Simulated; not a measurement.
Species: C4H6GeO (charge 0, singlet). 
Structure (B3LYP-D3(BJ)/def2-TZVP minimum search):
```
C
C 1 1.3623
O 1 1.3751 2 108.86
C 3 1.3588 1 107.55 2 0.00
C 4 1.3554 3 110.44 1 0.00
H 4 1.0758 5 133.46 2 180.00
H 5 1.0767 4 126.51 6 0.00
H 2 1.0772 1 125.85 3 180.00
Ge 1 1.9394 2 132.82 8 0.00
H 9 1.5355 1 106.79 2 0.00
H 9 1.5374 10 110.12 1 119.85
H 9 1.5374 10 110.12 11 120.30
```
Charge 0, spin multiplicity 1.

Total electronic energies in hartree. Cores are frozen in the correlated levels unless marked. No spin-orbit coupling. Frozen are the shells of the preceding noble gas and the d and f shells that filled before the atom's block. No relativistic terms. CBS marks a two-point X^-3 extrapolation of the correlation energy; Hartree-Fock from the larger set.

The Hartree-Fock reference is unstable (checked in the largest basis), which strains HF and MP2. 

```tsv
level	program	energy (Eh)
HF/STO-3G	unnamed code	-2278.69896
HF/6-31G	unnamed code	-2304.70029
HF/aug-cc-pVTZ	unnamed code	-2305.27422
PBE-D3(BJ)/def2-TZVPD	unnamed code + dftd3	-2307.72501
BLYP-D4/def2-TZVPD	unnamed code + dftd4	-2308.30954
BLYP/def2-TZVPD	unnamed code	-2308.28575
r2SCAN-D3(BJ)/def2-TZVPD	unnamed code + dftd3	-2308.17836
B3LYP/def2-TZVPD	unnamed code	(withheld)
PBE0/def2-TZVPD	unnamed code	-2307.78251
PBE0/def2-QZVPP	unnamed code	(withheld)
r2SCANh-D4/def2-TZVPD	unnamed code + dftd4	-2308.15758
r2SCAN0/def2-TZVPD	unnamed code	-2308.12545
LC-wPBE-D3(BJ)/def2-TZVPD	unnamed code + dftd3	-2307.89342
B2PLYP-D3(BJ)/def2-TZVPD	unnamed code + dftd3	-2307.71578
PBE-QIDH/def2-TZVPD	unnamed code	(withheld)
MP2/6-31G	unnamed code	-2305.22980
RI-MP2/aug-cc-pVTZ	unnamed code	-2306.27900
SCS-MP2/STO-3G	unnamed code	-2279.03049
SCS-MP2/cc-pVTZ	unnamed code	-2306.24894
CCSD/aug-cc-pVTZ	unnamed code	-2306.30711
CCSD/cc-pVTZ	unnamed code	-2306.28973
CCSD/cc-pVQZ	unnamed code	-2306.36350
CCSD(T)/CBS(cc-pVTZ,cc-pVQZ)	unnamed code	-2306.4611
```

Problem. What belongs in the gaps?

Solution. 
- B3LYP/def2-TZVPD, energy (Eh): -2308.36285
- PBE0/def2-QZVPP, energy (Eh): -2307.84000
- PBE-QIDH/def2-TZVPD, energy (Eh): -2307.36172
